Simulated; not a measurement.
Se I, configuration [Ar] 3d10 4s2 4p4.

Calculated with a radial shooting solver on a logarithmic mesh with Libxc functionals: scalar-relativistic Kohn-Sham, PBE, spin-polarised, spherical densities, finite nucleus; open shells are filled with parallel spins first; Fermi nuclear charge, rms radius 4.14 fm.

Energy parts (eV):
| part | energy |
|---|---|
| total | -66122.947 |
| kinetic | 67472.754 |
| electron-nucleus | -159409.349 |
| Hartree | 28203.769 |
| exchange-correlation | -2390.120 |

Orbitals (lengths in bohr, moments of r in powers of bohr; <r^-3> diverges for s and p1/2; r(90%) holds 90 % of the orbital's charge):
| orbital | occ. | eigenvalue (eV) | <r^2> | <r^-3> | r(90%) | <r> |
|---|---|---|---|---|---|---|
| 1s up | 1 | -12504.83 | 0.002616 | - | 0.0788 | 0.04408 |
| 1s down | 1 | -12504.74 | 0.002616 | - | 0.0788 | 0.04408 |
| 2s up | 1 | -1607.056 | 0.04527 | - | 0.303 | 0.1959 |
| 2s down | 1 | -1607.008 | 0.04527 | - | 0.303 | 0.1959 |
| 2p up | 3 | -1413.512 | 0.03586 | 1227 | 0.279 | 0.1711 |
| 2p down | 3 | -1413.424 | 0.03586 | 1227 | 0.279 | 0.1711 |
| 3s up | 1 | -213.4312 | 0.3795 | - | 0.856 | 0.5741 |
| 3s down | 1 | -213.3072 | 0.3793 | - | 0.856 | 0.5740 |
| 3p up | 3 | -152.9096 | 0.4081 | 174.0 | 0.903 | 0.5897 |
| 3p down | 3 | -152.7694 | 0.4076 | 174.0 | 0.902 | 0.5894 |
| 3d up | 5 | -53.0824 | 0.5000 | 19.91 | 1.05 | 0.6317 |
| 3d down | 5 | -52.8867 | 0.4956 | 19.97 | 1.04 | 0.6296 |
| 4s up | 1 | -17.9060 | 3.704 | - | 2.68 | 1.796 |
| 4s down | 1 | -16.3543 | 3.714 | - | 2.70 | 1.795 |
| 4p up | 3 | -7.1171 | 6.108 | 11.26 | 3.52 | 2.277 |
| 4p down | 1 | -5.6047 | 6.557 | 10.97 | 3.69 | 2.344 |

The highest occupied level is 4p down at -5.605 eV. For comparison, the ionisation energy in NIST's Atomic Spectra Database is 9.752 eV (measured). In exact Kohn-Sham theory the highest level is minus the ionisation energy, but local and semilocal functionals leave it too shallow, through self-interaction and a potential that decays too fast; potentials with the right tail come closer. The electron density at the nucleus is 4.028e+04 e/bohr^3 (large components only).

Run time: the calculation behind this took 0.16 s (wall time) on one thread (processor not recorded).
